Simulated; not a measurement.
Consider the atomization: `CCCBN` → B• + 3 C• + 10 H• + N•.

Isolated molecules relaxed with PBE0-D4/def2-TZVP; ΔE leaves out vibrations. CCSD(T)/CBS is the MP2 limit (def2-TZVPP, def2-QZVPP) plus CCSD(T) − MP2 in def2-TZVPP, frozen cores. This one scheme is used for every species, atoms too. Functionals use def2-TZVPP. B3LYP here is the variant with VWN-RPA as its local correlation; programs differ in this. Open shells (•) are unrestricted, without spin–orbit coupling. Spin–orbit coupling would lower the free atoms: a little for B, C. One conformer a species, not always the lowest.

Question: What is ΔE at CCSD(T)/CBS? (Estimate.)

Answer: Computed: +1390.9 kcal/mol.

Question: What do these levels give: PBE-D4, ωB97M-V, B3LYP, HF/def2-TZVPP, MP2/def2-TZVPP, CCSD/def2-TZVPP? (Estimate.)

Answer: Computed: PBE-D4 1417.9, ωB97M-V 1399.4, B3LYP 1389.9, HF/def2-TZVPP 1051.4, MP2/def2-TZVPP 1372.7, CCSD/def2-TZVPP 1344.9 kcal/mol.

Largest T1 diagnostic among the species: 0.014.

The D4 term adds +9.2 kcal/mol with B3LYP and +4.9 kcal/mol with PBE0; it sums over pairs of atoms, weighted by their polarisabilities, and B3LYP, whose exchange is more repulsive, gets the larger term. In def2-TZVPP, CCSD(T) changes the Hartree–Fock value by +309.1 kcal/mol (the triples alone add +15.6 kcal/mol) and MP2 changes it by +321.3 kcal/mol; breaking electron pairs costs correlation energy, which Hartree–Fock lacks. From PBE to PBE0 (25 % exact exchange), in def2-TZVPP and without D4, ΔE moves by −15.4 kcal/mol: exact exchange takes away binding that semilocal exchange gives to molecules.

For atomizations the MP2-based limit and the directly extrapolated one differ by several kJ/mol either way, and by 10 to 25 for some Ge, Se and Sn compounds, so smaller differences from it don't rank the levels.

Wall-clock times of runs on species here (15 atoms): PBE-D4/def2-TZVPP single point, 2.4 s; PBE0-D4/def2-TZVPP single point, 2.5 s; wB97M-V/def2-TZVPP single point, 10 s; MP2/def2-QZVPP single point, 25 s; PBE0-D4/def2-TZVP relaxation, 37 s; CCSD(T)/def2-TZVPP single point, 10 min. They ran on 4 threads of Arm Neoverse V2. The hosts were shared, and the program was a development build.
